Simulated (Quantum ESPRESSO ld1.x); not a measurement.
All-electron atom: the radon ion Rn4+ in [Xe] 4f14 5d9.5 6s2 6p2 5f0.5 (fractional occupations, a model configuration). All-electron calculation, Dirac Kohn-Sham, revPBE, spin-unpolarised, spherical densities, point nucleus; open shells are shared between the two j in proportion to 2j + 1. Program: ld1.x of Quantum ESPRESSO 7.5.

X-ray form factor f0, the Fourier transform of the density (f0(0) = 82):

sin(theta)/lambda (1/angstrom)  f0 (electrons)
0.05                                    81.214
0.1                                     79.023
0.15                                    75.838
0.2                                     72.131
0.25                                    68.280
0.3                                     64.520
0.4                                     57.639
0.5                                     51.699
0.6                                     46.615
0.8                                     38.539
1                                       32.389
1.25                                    26.325
1.5                                     21.698
2                                       16.162

Timing: the run behind this took 1.1 s of wall time on one thread (processor not recorded).
